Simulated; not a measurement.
`BCCO` + HCl → `BCl` + ethanol at 400 K and 1 bar (ligand exchange at a B–C bond).

Program: an electronic-structure code. Geometries: PBE0-D4/def2-TZVP. ΔE: electronic, gas phase. CCSD(T)/CBS is the MP2 limit (def2-TZVPP, def2-QZVPP) plus CCSD(T) − MP2 in def2-TZVPP, frozen cores. This one scheme is used for every species. One conformer a species, not always the lowest.

| species | CCSD(T)/CBS energy (Eh) | H − E (kJ/mol) | S (J/(mol·K)) |
| --- | --- | --- | --- |
| `BCCO` | -180.25388 | 264.3 | 338.4 |
| HCl | -460.38127 | 29.6 | 195.4 |
| `BCl` | -485.78909 | 70.2 | 247.0 |
| `CCO` | -154.88256 | 231.6 | 290.7 |

H − E and S are ideal-gas, rigid-rotor, harmonic terms from PBE0-D4/def2-TZVP, for one conformer and one mirror image of each species. 1 Eh = 2625.50 kJ/mol, R = 8.31446 J/(mol·K).

Q: By hand: ΔE, ΔH, ΔS and ΔG.

A: ΔE = (-485.78909) + (-154.88256) − (-180.25388) − (-460.38127) = -0.03650 Eh = -95.8 kJ/mol. Δ(H − E) = 70.2 + 231.6 − 264.3 − 29.6 = 7.9, so ΔH = -87.9 kJ/mol. ΔS = 247.0 + 290.7 − 338.4 − 195.4 = 3.9 J/(mol·K). ΔG = -87.9 − 400 × (3.9)/1000 = -89.5 kJ/mol.

Q: By hand: the equilibrium constant, and the temperature at which ΔG would vanish if ΔH and ΔS stayed fixed.

A: log₁₀ K = −ΔG/(RT ln 10) = 11.7. ΔH and −TΔS have one sign here, so there is no such temperature. One of them is within its doubt of zero, so this could turn.

The number of gas molecules stays the same, so ΔS is small and ΔH decides. A doubt of 5 kJ/mol in ΔE shifts log₁₀ K by 0.7 here. Other conformers and mirror images would add mixing entropy, several J/(mol·K) or more a flexible species. These are equilibria of isolated gas molecules and say nothing of rates. Largest T1 diagnostic: 0.012 (customary marks: 0.02 for closed shells, 0.045 for open ones).

Wall times of runs on species here (2 to 11 atoms): PBE0-D4/def2-TZVPP single point (4 runs), 0.2 to 2.2 s each; CCSD(T)/def2-QZVPP single point (2 runs), 0.95 to 6.5 s each; PBE0-D4/def2-TZVP relaxation (4 runs), 0.65 to 23 s each; MP2/def2-QZVPP single point (2 runs), 15 s each; CCSD(T)/def2-TZVPP single point (4 runs), 0.25 to 72 s each; PBE0-D4/def2-TZVP vibrational analysis (4 runs), 1.5 to 74 s each. They ran on 2 threads of Intel Xeon 6975P-C (where recorded). Some hosts were shared, so the times are rough. The program was a development build.
